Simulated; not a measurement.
Polarisabilities and homonuclear dispersion coefficients (atomic units). Code: a radial shooting solver on a logarithmic mesh with Libxc functionals. Model: scalar-relativistic Kohn-Sham, exchange-only LDA, spin-polarised, spherical densities, finite nucleus; open shells are filled with parallel spins first (spin-orbit coupling, left out, can overturn this in heavy ions); Fermi nuclear charge, rms radius of each element as measured or else 0.836 A^(1/3) + 0.57 fm. Response by self-consistent Sternheimer equations with the Hartree and adiabatic exchange-only LDA kernel, the relativistic mass of each level held fixed and spin-orbit coupling left out. For heavy and open-shell atoms this level of theory can miss by tens of per cent. "Uncoupled" leaves out the induced potential. Quadrupole and octupole values are given only where no p, d or f shell is open.

| species | configuration | alpha1 (bohr^3) | alpha1, uncoupled | alpha2 (bohr^5) | alpha3 (bohr^7) | C6 | C8 | recommended alpha1 |
|---|---|---|---|---|---|---|---|---|
| H | 1s1 | 6.436 | 6.350 | 30.45 | 361.5 | 10.67 | 279.5 | 4.50711 +/- 3e-05 |
| Fe3+ | [Ar] 3d5 | 2.021 | 2.497 | - | - | 4.993 | - | - |
| Pm | [Xe] 4f5 6s2 | 202.9 | 423.9 | - | - | 3385 | - | 200 +/- 20 |
| Zr | [Kr] 4d2 5s2 | 126.8 | 262.3 | - | - | 1759 | - | 112 +/- 13 |
| Br2+ | [Ar] 3d10 4s2 4p3 | 8.386 | 13.20 | - | - | 40.93 | - | - |
| Ra | [Rn] 7s2 | 244.3 | 445.9 | 8446 | 286600 | 4805 | 795500 | 246 +/- 4 |

Recommended values: Schwerdtfeger and Nagle, table of static dipole polarisabilities (2023 update), measured or computed.

Run times: 6 timed runs behind this needed 0.48 to 3 s of wall time each (median 1.4 s), on one thread (processor not recorded).
